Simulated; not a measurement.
`C#C[SiH](F)F` + H₂O → `C#C[SiH](O)F` + H–F at 298.15 K and 1 bar (formal hydrolysis of the Si–F bond).

Gas-phase electronic energies from the program, PBE0-D4/def2-TZVP geometries. CCSD(T)/CBS is the MP2 limit (def2-TZVPP, def2-QZVPP) plus CCSD(T) − MP2 in def2-TZVPP, frozen cores. This one scheme is used for every species. One conformer a species, not always the lowest.

| species | CCSD(T)/CBS energy (Eh) | H − E (kJ/mol) | S (J/(mol·K)) |
| --- | --- | --- | --- |
| `C#C[SiH](F)F` | -566.05448 | 107.5 | 318.5 |
| H₂O | -76.37941 | 66.4 | 188.7 |
| `C#C[SiH](O)F` | -542.02392 | 138.7 | 326.9 |
| H–F | -100.39570 | 33.5 | 173.6 |

H − E and S are ideal-gas, rigid-rotor, harmonic terms from PBE0-D4/def2-TZVP, for one conformer and one mirror image of each species. 1 Eh = 2625.50 kJ/mol, R = 8.31446 J/(mol·K).

Question: By hand: ΔE, ΔH, ΔS and ΔG.

Answer: ΔE = (-542.02392) + (-100.39570) − (-566.05448) − (-76.37941) = 0.01427 Eh = 37.5 kJ/mol. Δ(H − E) = 138.7 + 33.5 − 107.5 − 66.4 = -1.7, so ΔH = 35.8 kJ/mol. ΔS = 326.9 + 173.6 − 318.5 − 188.7 = -6.7 J/(mol·K). ΔG = 35.8 − 298.15 × (-6.7)/1000 = 37.8 kJ/mol.

Question: By hand: the equilibrium constant, and the temperature at which ΔG would vanish if ΔH and ΔS stayed fixed.

Answer: log₁₀ K = −ΔG/(RT ln 10) = -6.6. ΔH and −TΔS have one sign here, so there is no such temperature.

The number of gas molecules stays the same, so ΔS is small and ΔH decides. A doubt of 5 kJ/mol in ΔE shifts log₁₀ K by 0.9 here. Other conformers and mirror images would add mixing entropy, several J/(mol·K) or more a flexible species. These are equilibria of isolated gas molecules and say nothing of rates. Largest T1 diagnostic: 0.013 (customary marks: 0.02 for closed shells, 0.045 for open ones).

ΔS is within the doubt of such terms, so its sign, and with it that verdict, could turn.

Wall times of runs on species here (2 to 8 atoms): CCSD(T)/def2-QZVPP single point (2 runs), 0.75 to 1.4 s each; PBE0-D4/def2-TZVPP single point (4 runs), 0.15 to 3.4 s each; PBE0-D4/def2-TZVP relaxation (4 runs), 0.76 to 39 s each; CCSD(T)/def2-TZVPP single point (4 runs), 0.25 s to 2.1 min each; MP2/def2-QZVPP single point (2 runs), 16 to 23 s each; PBE0-D4/def2-TZVP vibrational analysis (4 runs), 0.8 s to 2.5 min each. They ran on 2 threads of Arm Neoverse V1 (where recorded). Some hosts were shared with other jobs. The program was a development build.
